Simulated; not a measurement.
Reaction (substitution at a C–C bond): `CC[NH][GeH3]` + `CC[SiH2]S` → `CC[SiH2]SC` + `C[NH][GeH3]`

Isolated molecules relaxed with PBE0-D4/def2-TZVP; ΔE leaves out vibrations. CCSD(T)/CBS is the MP2 limit (def2-TZVPP, def2-QZVPP) plus CCSD(T) − MP2 in def2-TZVPP, frozen cores. Functionals use def2-TZVPP. B3LYP here is the variant with VWN-RPA as its local correlation; programs differ in this. For Ge outer-core shells are correlated without core-valence functions, which leaves a few kJ/mol of doubt a bond. Scalar relativity is left out up to krypton. One conformer a species, not always the lowest.

Q: Is it downhill or uphill in electronic energy at CCSD(T)/CBS, and by how much? (An estimate is asked.)

A: The calculation gave: Uphill: ΔE = +21.7 kJ/mol.

Q: What do these levels give: PBE0-D4, B3LYP-D4, ωB97X-V, r2SCAN, PBE0, SCS-MP2/def2-TZVPP, CCSD/def2-TZVPP, CCSD(T)/def2-TZVPP, MP2/def2-QZVPP, SCS-MP2/def2-QZVPP, HF/CBS(def2), MP2/CBS(def2)? (An estimate is asked.)

A: The calculation gave: PBE0-D4 19.0, B3LYP-D4 17.5, ωB97X-V 20.5, r2SCAN 21.0, PBE0 21.7, SCS-MP2/def2-TZVPP 22.7, CCSD/def2-TZVPP 25.8, CCSD(T)/def2-TZVPP 24.3, MP2/def2-QZVPP 20.7, SCS-MP2/def2-QZVPP 21.3, HF/CBS(def2) 26.8, MP2/CBS(def2) 19.6 kJ/mol.

Largest T1 diagnostic among the species: 0.011.

The D4 term adds −4.7 kJ/mol with B3LYP and −2.7 kJ/mol with PBE0; it sums over pairs of atoms, weighted by their polarisabilities, and B3LYP, whose exchange is more repulsive, gets the larger term.

Wall-clock times of runs on species here (10 to 15 atoms): PBE0-D4/def2-TZVPP single point (4 runs), 2.3 to 4.8 s each on 2 to 4 threads, plus one NVIDIA H100 GPU for one of the runs; PBE0-D4/def2-TZVP vibrational analysis (3 runs), 75 s to 2.8 min each on 2 to 4 threads, plus one NVIDIA H100 GPU for one of the runs. They ran on AMD EPYC 7R13 or Intel Xeon Platinum 8259CL (where recorded). Some hosts and some GPUs were shared, and the program was a development build.
